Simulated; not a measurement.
`[CH3][SbH][CH2]O` + H₂S → `[CH3][SbH][CH2]S` + H₂O  (substitution at a C–O bond)

Calculated with an electronic-structure code (gas phase, PBE0-D4/def2-TZVP geometries, no zero-point term in ΔE). CCSD(T)/CBS is the MP2 limit (def2-TZVPP, def2-QZVPP) plus CCSD(T) − MP2 in def2-TZVPP, frozen cores. This one scheme is used for every species. Functionals use def2-TZVPP. B3LYP here is the variant with VWN-RPA as its local correlation; programs differ in this. def2 core potentials past Kr. For Sb outer-core shells are correlated without core-valence functions, which leaves a few kJ/mol of doubt a bond. One conformer a species, not always the lowest.

CCSD(T)/CBS gives -14.4 kcal/mol.

Q: Another level gave -11.7 kcal/mol. Which?
A. B3LYP/def2-TZVPP
B. SCS-MP2/def2-TZVPP
C. MP2/def2-TZVPP
D. ωB97X-V/def2-TZVPP

A: D. ωB97X-V -11.7, MP2/def2-TZVPP -15.5, SCS-MP2/def2-TZVPP -13.6, B3LYP -9.9 kcal/mol.

Largest T1 diagnostic among the species: 0.013.

From PBE to PBE0 (25 % exact exchange), in def2-TZVPP and without D4, ΔE moves by −0.9 kcal/mol. In def2-TZVPP, CCSD(T) changes the Hartree–Fock value by −2.9 kcal/mol (the triples alone add −0.5 kcal/mol) and MP2 changes it by −5.7 kcal/mol.

CCSD(T)/CBS has its own doubt, a few kJ/mol and more with outer-core shells, so smaller differences from it don't rank the levels.

Wall-clock times of runs on species here (3 to 11 atoms): PBE0-D4/def2-TZVPP single point (4 runs), 0.2 to 3.1 s each; CCSD(T)/def2-TZVPP single point (4 runs), 0.3 s to 3.4 min each. They ran on 2 to 4 threads of Arm Neoverse V1 or Arm Neoverse V2 (where recorded). Some hosts were shared, so the times are rough. The program was a development build.
